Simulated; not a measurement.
Pa43+, 48 electrons, occupied as [Kr] 4d10 4f2.

All-electron calculation, scalar-relativistic Kohn-Sham, exchange-only LDA, spin-polarised, spherical densities, point nucleus; open shells are filled with parallel spins first (spin-orbit coupling, left out, can overturn this in heavy ions). Program: a radial shooting solver on a logarithmic mesh with Libxc functionals.

Energy parts (hartree):
total: -26042.6619
kinetic: 30714.6807
electron-nucleus: -62521.8257
Hartree: 6130.3463
exchange: -365.8632

Orbitals (lengths in bohr, moments of r in powers of bohr):
orbital  occ.  eigenvalue (hartree)      <r^2>
1s up       1             -4219.796  0.0002697
1s down     1             -4219.796  0.0002697
2s up       1             -841.2467   0.004038
2s down     1             -841.2387   0.004037
2p up       3             -712.6680   0.003593
2p down     3             -712.6609   0.003593
3s up       1             -261.9087    0.02561
3s down     1             -261.7735    0.02559
3p up       3             -226.0115    0.02724
3p down     3             -225.8703    0.02722
3d up       5             -194.7563    0.02257
3d down     5             -194.6449    0.02254
4s up       1             -110.4597     0.1076
4s down     1             -110.2770     0.1077
4p up       3             -97.81450     0.1206
4p down     3             -97.64447     0.1208
4d up       5             -85.58917     0.1231
4d down     5             -85.41971     0.1233
4f up       2             -73.85758     0.1056
4f down     0             -73.65745     0.1059

The highest occupied level is 4f up at -2009.8 eV. The density falls to 0.001 e/bohr^3 at r = 0.94 bohr. For comparison, the ionisation energy in NIST's Atomic Spectra Database is 2060 eV (theoretical). In exact Kohn-Sham theory the highest level is minus the ionisation energy, but local and semilocal functionals leave it too shallow, through self-interaction and a potential that decays too fast; potentials with the right tail come closer. Spin moment in Bohr magnetons: 2. Summed over all electrons, <r^2> = 2.853 bohr^2, which gives a Langevin (diamagnetic) susceptibility term of -2.26 x 10^-6 cm^3/mol.

Run time: the calculation behind this took 0.23 s of wall time on one thread (processor not recorded).
